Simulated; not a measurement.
`[Cl][Ga]([Cl])[Cl]` + `O=C/C=C\O` → `[Cl][Ga-]1([Cl])[O]C=CC=[O+]1` + HCl at 500 K and 1 bar (ligand exchange at a Ga–Cl bond).

Program: an electronic-structure code. Geometries: PBE0-D4/def2-TZVP. ΔE: electronic, gas phase. CCSD(T)/CBS adds triple-zeta CCSD(T) − MP2 to the extrapolated MP2 energy (def2 sets, frozen cores). This one scheme is used for every species. For Ga outer-core shells are correlated without core-valence functions, which leaves a few kJ/mol of doubt a bond. Scalar relativity is left out up to krypton. Each species was taken in one conformer, which may not be the lowest.

```csv
species,CCSD(T)/CBS energy (Eh),H − E (kJ/mol),S (J/(mol·K))
`[Cl][Ga]([Cl])[Cl]`,-3303.43734,43.4,365.9
`O=C/C=C\O`,-266.88308,210.8,335.2
`[Cl][Ga-]1([Cl])[O]C=CC=[O+]1`,-3109.96110,218.1,481.5
HCl,-460.38127,32.5,201.9
```

H − E and S are ideal-gas, rigid-rotor, harmonic terms from PBE0-D4/def2-TZVP, for one conformer and one mirror image of each species. 1 Eh = 2625.50 kJ/mol, R = 8.31446 J/(mol·K).

Question: By hand: ΔE, ΔH, ΔS and ΔG.

Answer: ΔE = (-3109.96110) + (-460.38127) − (-3303.43734) − (-266.88308) = -0.02195 Eh = -57.6 kJ/mol. Δ(H − E) = 218.1 + 32.5 − 43.4 − 210.8 = -3.6, so ΔH = -61.2 kJ/mol. ΔS = 481.5 + 201.9 − 365.9 − 335.2 = -17.7 J/(mol·K). ΔG = -61.2 − 500 × (-17.7)/1000 = -52.4 kJ/mol.

Question: By hand: the equilibrium constant, and the temperature at which ΔG would vanish if ΔH and ΔS stayed fixed.

Answer: log₁₀ K = −ΔG/(RT ln 10) = 5.5. ΔG = 0 at ΔH/ΔS = 3458 K, far beyond where these terms or the molecules hold.

ΔH outweighs TΔS. A doubt of 5 kJ/mol in ΔE shifts log₁₀ K by 0.5 here. Other conformers and mirror images would add mixing entropy, several J/(mol·K) or more a flexible species. Modes under 60 cm⁻¹, often nearly free rotors, make the harmonic entropy too high. These are equilibria of isolated gas molecules and say nothing of rates. Largest T1 diagnostic: 0.018 (customary marks: 0.02 for closed shells, 0.045 for open ones).

Wall-clock times of runs on species here (2 to 11 atoms): PBE0-D4/def2-TZVP relaxation (4 runs), 0.65 to 21 s each on 2 to 3 threads, plus one NVIDIA H100 GPU for one of the runs; PBE0-D4/def2-TZVP vibrational analysis (4 runs), 1.5 s to 3 min each on 2 to 3 threads, plus one NVIDIA H100 GPU for one of the runs. The processor wasn't recorded. Some GPUs were shared, so the times are rough. The program was a development build.
